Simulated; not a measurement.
`O=C(O)c1ccc(Br)cc1` + H₂ → `Brc1ccccc1` + `O=CO`  (hydrogenolysis of a C–C bond)

Gas-phase electronic energies from the program, PBE0-D4/def2-TZVP geometries. CCSD(T)/CBS is the MP2 limit (def2-TZVPP, def2-QZVPP) plus CCSD(T) − MP2 in def2-TZVPP, frozen cores. This one scheme is used for every species. DFT in def2-TZVPP. For Br outer-core shells are correlated without core-valence functions, which leaves a few kJ/mol of doubt a bond. Scalar relativity is left out up to krypton. Each species was taken in one conformer, which may not be the lowest.

`O=C(O)c1ccc(Br)cc1`:

Z-matrix (Å, degrees):
```
C
O 1 1.344
C 1 1.479 2 113.0
O 1 1.203 2 122.3 3 180.0
H 2 0.967 1 106.2 3 -180.0
C 3 1.391 1 118.0 2 180.0
C 3 1.391 1 122.2 2 -0.0
C 6 1.382 3 120.4 1 -180.0
H 6 1.083 3 118.7 1 0.0
C 7 1.384 3 120.2 1 180.0
H 7 1.082 3 119.8 1 -0.0
C 8 1.387 6 119.0 3 -0.0
H 8 1.082 6 120.8 3 180.0
H 10 1.082 7 120.7 3 -180.0
Br 12 1.884 8 119.3 6 180.0
```

H₂:

Cartesian coordinates in Å:
```
H 0.084 0.340 0.128
H -0.084 -0.340 -0.128
```

`Brc1ccccc1`:

Z-matrix (Å, degrees):
```
C
C 1 1.385
C 1 1.385 2 121.4
Br 1 1.889 2 119.3 3 -180.0
C 2 1.387 1 119.0 3 0.0
H 2 1.082 1 120.2 3 180.0
C 3 1.387 1 119.0 2 -0.0
H 3 1.082 1 120.2 2 180.0
C 5 1.387 2 120.5 1 -0.0
H 5 1.084 2 119.4 1 180.0
H 7 1.084 3 119.3 1 180.0
H 9 1.083 5 120.1 2 -180.0
```

`O=CO`:

```xyz
5

O    -0.384    1.114    0.628
C     0.229    0.346   -0.050
O    -0.090   -0.937   -0.237
H     1.140    0.588   -0.615
H    -0.894   -1.112    0.275
```

| species | ωB97M-V energy (Eh) |
| --- | --- |
| `O=C(O)c1ccc(Br)cc1` | -2994.27043 |
| H₂ | -1.16132 |
| `Brc1ccccc1` | -2805.64924 |
| `O=CO` | -189.79016 |

Q: Work out ΔE.

A: ΔE = (-2805.64924) + (-189.79016) − (-2994.27043) − (-1.16132) = -0.00765 Eh = -20.1 kJ/mol. CCSD(T)/CBS gives -20.1 kJ/mol.

Largest T1 diagnostic among the species: 0.016.

In def2-TZVPP, CCSD(T) changes the Hartree–Fock value by +24.3 kJ/mol (the triples alone add +6.6 kJ/mol) and MP2 changes it by +30.1 kJ/mol. Leaving LDA and LC-ωPBE aside and taking each functional with its dispersion term where it has one, the values, not all of them listed here, spread over 16.3 kJ/mol, from B2PLYP to revPBE-D4. LDA lies +18.6 kJ/mol from PBE without D4.

Wall-clock times of runs on species here (2 to 15 atoms): revPBE-D4/def2-TZVPP single point (4 runs), 0.1 to 2.2 s each on 2 to 4 threads, plus one NVIDIA H100 GPU for 2 of the runs; LC-wPBE/def2-TZVPP single point (3 runs), 1.6 to 2.9 s each on 2 to 4 threads, plus one NVIDIA H100 GPU for 2 of the runs; PBE0-D4/def2-TZVP relaxation (4 runs), 0.15 to 17 s each on 2 to 4 threads, plus one NVIDIA H100 GPU for 2 of the runs; CCSD(T)/def2-QZVPP single point (2 runs), 0.15 s to 8 min each on 2 threads. They ran on AMD EPYC or AMD EPYC 7R13 (where recorded). Some hosts and some GPUs were shared, so the times are rough. The program was a development build.
